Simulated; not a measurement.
The numbers below are computed, except where a source is named.
Ts, 117 electrons, occupied as [Rn] 5f13 6d10 7s2 7p6 (a chosen configuration; the ground configuration is not known).

Code: a radial shooting solver on a logarithmic mesh with Libxc functionals. Model: scalar-relativistic Kohn-Sham, PBE, spin-polarised, spherical densities, finite nucleus; open shells are filled with parallel spins first (spin-orbit coupling, left out, can overturn this in heavy ions); Fermi nuclear charge, rms radius 6.13 fm (estimated from 0.836 A^(1/3) + 0.57 fm).

Energy parts (eV):
total: -1439033.98
kinetic: 1988939.82
electron-nucleus: -3908711.27
Hartree: 500942.42
exchange-correlation: -20204.96

Orbitals (lengths in bohr, moments of r in powers of bohr; r(max) is where P^2 peaks):
orbital	occ.	eigenvalue (eV)	<1/r>	<r^4>	r(max)
1s up	1	-217292.0	211.7	4.632e-08	0.004617
1s down	1	-217292.0	211.7	4.632e-08	0.004617
2s up	1	-45290.11	49.90	5.446e-06	0.03127
2s down	1	-45290.10	49.90	5.446e-06	0.03127
2p up	3	-32837.95	33.37	7.366e-06	0.02996
2p down	3	-32837.93	33.37	7.366e-06	0.02996
3s up	1	-12295.13	17.51	0.0001966	0.09150
3s down	1	-12294.82	17.51	0.0001966	0.09150
3p up	3	-8994.878	13.09	0.0003175	0.1018
3p down	3	-8994.509	13.09	0.0003175	0.1018
3d up	5	-7179.159	11.66	0.0002612	0.08482
3d down	5	-7178.855	11.66	0.0002612	0.08482
4s up	1	-3614.972	7.610	0.003644	0.2033
4s down	1	-3614.750	7.610	0.003644	0.2033
4p up	3	-2549.342	5.986	0.006329	0.2318
4p down	3	-2549.174	5.986	0.006328	0.2318
4d up	5	-1860.137	5.323	0.007737	0.2351
4d down	5	-1859.944	5.323	0.007734	0.2351
4f up	7	-1245.288	4.946	0.006823	0.1972
4f down	7	-1244.978	4.946	0.006820	0.1973
5s up	1	-1000.626	3.624	0.05067	0.4030
5s down	1	-999.8379	3.625	0.05063	0.4029
5p up	3	-641.1816	2.896	0.09671	0.4680
5p down	3	-640.2060	2.897	0.09668	0.4679
5d up	5	-384.7890	2.487	0.1592	0.5128
5d down	5	-383.7802	2.487	0.1593	0.5127
6s up	1	-216.0417	1.712	0.7516	0.7794
6s down	1	-215.4065	1.710	0.7542	0.7798
5f up	7	-153.1767	2.086	0.3078	0.5530
5f down	6	-152.2212	2.085	0.3091	0.5530
6p up	3	-110.6058	1.319	1.822	0.9455
6p down	3	-110.2527	1.317	1.831	0.9463
6d up	5	-36.1507	0.9944	5.715	1.157
6d down	5	-35.9912	0.9926	5.750	1.158
7s up	1	-27.0958	0.7167	19.76	1.638
7s down	1	-27.0216	0.7160	19.84	1.639
7p up	3	-7.1053	0.4664	113.3	2.279
7p down	3	-7.0767	0.4657	114.1	2.282

The highest occupied level is 7p down at -7.077 eV. Spin moment in Bohr magnetons: 1.

The run behind this took 0.39 s of wall time on one thread (processor not recorded).
